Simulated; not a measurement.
Species: Np24+. Configuration: [Xe] 4f14 5d1. Calculated with a radial shooting solver on a logarithmic mesh with Libxc functionals: Dirac Kohn-Sham, relativistic LDA (MacDonald-Vosko exchange, VWN5 correlation), spin-unpolarised, spherical densities, finite nucleus; open shells fill j = l - 1/2 first; Fermi nuclear charge, rms radius 5.7436 fm.

Normalised radial functions P(r) = r R(r) (large component), r in bohr:

```
   r/bohr * 5d3/2, o 5d5/2, + 6s1/2 (the largest magnitude, 1.32, reaches the edge; | marks zero, & curves that meet)
0.0006167                             & +
 0.000816                             & +
 0.001071                             & +
 0.001417                             &  +
 0.001875                             &  +
 0.002461                             &  +
 0.003256                             &   +
 0.004274                             &   +
 0.005656                             &   +
 0.007423                             &   +
 0.009822                             &  +
    0.013                             o&
  0.01706                            +|&
  0.02257                         +   | &
  0.02963                       +     |  o*
   0.0392                       +     |    o*
  0.05145                         +   |       o*
  0.06808                             | +        &
  0.09007                             |      +    &
   0.1182                             |       &o
   0.1564                           * o+
   0.2053                * o +        |
   0.2717            &     +          |
   0.3566                   o *       | +
   0.4718                             |        o *   +
   0.6243                             |         +               o*
   0.8195                 +           |                          &
    1.084    +                        |              *o
    1.423            +                |   *o
    1.883                        +    |&
    2.472                            +&
     3.27                             &
```

5d3/2: eigenvalue -612.66 eV, 2 radial nodes at r = 0.150, 0.405 bohr, <r> = 0.735 bohr, 90 % of the charge inside 1.04 bohr. 5d5/2 (empty): eigenvalue -600.12 eV, 2 radial nodes at r = 0.155, 0.416 bohr, <r> = 0.751 bohr, 90 % of the charge inside 1.06 bohr. 6s1/2 (empty): eigenvalue -470.59 eV, 5 radial nodes at r = 0.0152, 0.0625, 0.160, 0.346, 0.711 bohr, <r> = 1.07 bohr, 90 % of the charge inside 1.48 bohr.

The calculation behind this needed 0.14 s on one thread (processor not recorded).
